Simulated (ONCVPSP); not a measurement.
# Configuration tests for U (ONCV)

* Element: uranium
* Generator: ONCVPSP 4.0.1
* Type: optimised norm-conserving Vanderbilt (ONCV)
* Functional: LDA (Perdew-Zunger)
* Relativity: scalar-relativistic
* Frozen core: [Xe] 4f14 5d10 6s2
* Valence charge: 12
* Reference configuration: 5f3 6p6 6d1 7s2
* Partial waves: 7s: rc 3.20 bohr, ncon 4, nbas 9, qcut 1.6 1/bohr, 1 projector; 6p: rc 1.80 bohr, ncon 4, nbas 8, qcut 4.5 1/bohr, 2 projectors, debl 1.5 Ha; 6d: rc 4.00 bohr, ncon 4, nbas 8, qcut 3.3 1/bohr, 2 projectors, debl 0.7 Ha; 5f: rc 1.55 bohr, ncon 4, nbas 9, qcut 9.8 1/bohr, 2 projectors, debl 0.8 Ha
* Local potential: polynomial inside 1.10 bohr (lpopt 5, dvloc0 1 Ha)
* Core correction: none

Energies are relative to the spin-unpolarised reference configuration 5f3 6p6 6d1 7s2; without spin polarisation the order of configurations can differ from experiment. Not all tests gave a result: 1 of 4 tests not solved or not reliable.

```csv
valence configuration,charge,ΔE all-electron (eV),error AE − PS (meV)
5f3 6p6 6d1 7s1,+1,6.931,-4.3
5f3 6p6 6d1 7s0,+2,19.277,-22
5f2 6p6 6d2 7s1,+1,9.545,+15
```

Levels in the configuration 5f3 6p6 6d1 7s1:

```csv
level,all-electron (eV),pseudo (eV)
5f,-9.590,-9.517
6p,-29.498,-29.458
6d,-8.098,-8.087
7s,-9.571,-9.573
```

Note: ghosts flagged at negative energy: s at -421.9 eV, s at -104.0 eV, p at -43.7 eV, d at -54.3 eV; no localised positive-energy state flagged. A true bound ghost makes a file unfit for plane-wave use.

The ONCVPSP run behind this took 6.3 s of wall time on one thread (processor not recorded).
